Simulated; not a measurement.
Results of a calculation; reference values are marked as such.
Cu V, configuration [Ar] 3d6.5 4s0.5 (fractional occupations, a model configuration). Code: a radial shooting solver on a logarithmic mesh with Libxc functionals. Model: scalar-relativistic Kohn-Sham, PBE, spin-polarised, spherical densities, point nucleus; open shells are filled with parallel spins first.

Unscreened Slater integrals over Kohn-Sham orbitals (hartree). They are taken over the spin-up orbitals. Empty in this configuration: 4p.

\begin{tabular}{lr}
integral & value \\ \hline
F0(4s,4s) & 0.48067 \\
F0(4s,3d) & 0.60199 \\
G2(4s,3d) & 0.064971 \\
F0(4s,3p) & 0.60838 \\
G1(4s,3p) & 0.047453 \\
F0(4s,3s) & 0.61066 \\
G0(4s,3s) & 0.034729 \\
F0(4s,4p) & 0.45193 \\
G1(4s,4p) & 0.30578 \\
F0(3d,3d) & 1.1720 \\
F2(3d,3d) & 0.55709 \\
F4(3d,3d) & 0.34961 \\
F0(3d,3p) & 1.2073 \\
F2(3d,3p) & 0.57999 \\
G1(3d,3p) & 0.70996 \\
G3(3d,3p) & 0.43681 \\
F0(3d,3s) & 1.2262 \\
G2(3d,3s) & 0.54322 \\
F0(3d,4p) & 0.54626 \\
F2(3d,4p) & 0.13526 \\
G1(3d,4p) & 0.050477 \\
G3(3d,4p) & 0.046395 \\
F0(3p,3p) & 1.2547 \\
F2(3p,3p) & 0.62971 \\
F0(3p,3s) & 1.2740 \\
G1(3p,3s) & 0.84455 \\
F0(3p,4p) & 0.55138 \\
F2(3p,4p) & 0.12515 \\
G0(3p,4p) & 0.033284 \\
G2(3p,4p) & 0.039106 \\
F0(3s,3s) & 1.2953 \\
F0(3s,4p) & 0.55312 \\
G1(3s,4p) & 0.037865 \\
F0(4p,4p) & 0.42870 \\
F2(4p,4p) & 0.22913 \\
\end{tabular}

Derived for the open shells (J is the average intra-shell exchange parameter used in DFT+U). 3d: Racah B = F2/49 - 5 F4/441 = 0.007405 hartree, C = 35 F4/441 = 0.02775 hartree, C/B = 3.75, F4/F2 = 0.628, J = (F2 + F4)/14 = 0.06476 hartree.

The run behind this took 0.23 s of wall time on one thread (processor not recorded).
